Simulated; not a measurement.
Values are calculated unless marked as measured or tabulated.
Q: Coulomb parameter of the 3d shell of neutral titanium in the model configuration [Ar] 3d3 4s1, as a second difference U = [E(n + 0.25) + E(n - 0.25) - 2 E(n)] / (0.25)^2 with all orbitals relaxed. "Bare": the charge of the atom changes with n. "Screened": the 4s shell takes up the change at fixed total charge, which measures U(3d,3d) + U(4s,4s) - 2 U(3d,4s). Level of theory: Dirac Kohn-Sham, PBE, spin-unpolarised, spherical densities, finite nucleus; open shells are shared between the two j in proportion to 2j + 1; Fermi nuclear charge, rms radius 3.5921 fm (a radial shooting solver on a logarithmic mesh with Libxc functionals). Estimate both.

A: U(bare) = 6.835 eV, U(screened by 4s) = 1.056 eV. The step up makes a negative ion, whose loosely bound charge lowers the bare value.

Timing: 5 timed runs behind this needed 0.07 to 0.1 s of wall time each (median 0.07 s), on one thread (processor not recorded).
